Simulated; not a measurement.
The numbers below are computed, except where a source is named.
Species: Pa65+. Configuration: [Ar] 3d8.

Level of theory: scalar-relativistic Kohn-Sham, SCAN, spin-polarised, spherical densities, finite nucleus; open shells are filled with parallel spins first (spin-orbit coupling, left out, can overturn this in heavy ions); meta-GGA in the generalised Kohn-Sham scheme; Fermi nuclear charge, rms radius 5.6995 fm (a radial shooting solver on a logarithmic mesh with Libxc functionals).

Energy parts (hartree):
total: -23163.4978
kinetic: 27666.0957
electron-nucleus: -53737.9327
Hartree: 3204.2249
exchange-correlation: -295.8856

Orbitals (lengths in bohr, moments of r in powers of bohr; r(max) is where P^2 peaks):
orbital  occ.  eigenvalue (hartree)       <r^4>    r(max)
1s up       1             -4316.244   2.077e-07  0.008287
1s down     1             -4316.226   2.076e-07  0.008287
2s up       1             -934.1893  0.00002810   0.04902
2s down     1             -933.7904  0.00002807   0.04901
2p up       3             -806.0094  0.00002515   0.04174
2p down     3             -805.6419  0.00002511   0.04173
3s up       1             -343.3656   0.0008828    0.1367
3s down     1             -342.7182   0.0008859    0.1368
3p up       3             -306.8515   0.0009990    0.1383
3p down     3             -306.2267    0.001003    0.1384
3d up       5             -277.0149   0.0007231    0.1122
3d down     3             -276.2807   0.0007270    0.1122

The highest occupied level is 3d down at -7518.0 eV. The electron density at the nucleus is 6.249e+06 e/bohr^3 (large components only). The spin density at the nucleus is -55.6 e/bohr^3 (1s -30.7, 2s -264.8, 3s 239.9). The density falls to 0.001 e/bohr^3 at r = 0.51 bohr. Spin moment in Bohr magnetons: 2. Summed over all electrons, <r^2> = 0.3981 bohr^2, which gives a Langevin (diamagnetic) susceptibility term of -0.315 x 10^-6 cm^3/mol.

Empty levels of this run are not shown, since the potential may be unsettled where no density lies.

The calculation behind this needed 0.13 s of wall time on one thread (processor not recorded).
